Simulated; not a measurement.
Species: the seaborgium ion Sg+. Configuration: [Rn] 5f14 6d3 7s2. All-electron calculation, non-relativistic Kohn-Sham, TPSS, spin-unpolarised, spherical densities, point nucleus; meta-GGA in the generalised Kohn-Sham scheme; relativity is left out, which matters for an element this heavy. Program: a radial shooting solver on a logarithmic mesh with Libxc functionals.

X-ray form factor f0, the Fourier transform of the density (f0(0) = 105):

sin(theta)/lambda (1/angstrom)  f0 (electrons)
0.05                                   103.569
0.1                                     99.925
0.15                                    95.257
0.2                                     90.326
0.25                                    85.410
0.3                                     80.621
0.4                                     71.760
0.5                                     64.148
0.6                                     57.727
0.8                                     47.664
1                                       40.446
1.25                                    34.108
1.5                                     29.245
2                                       21.241

Time and hardware: the calculation behind this took 0.14 s of wall time on one thread (processor not recorded).
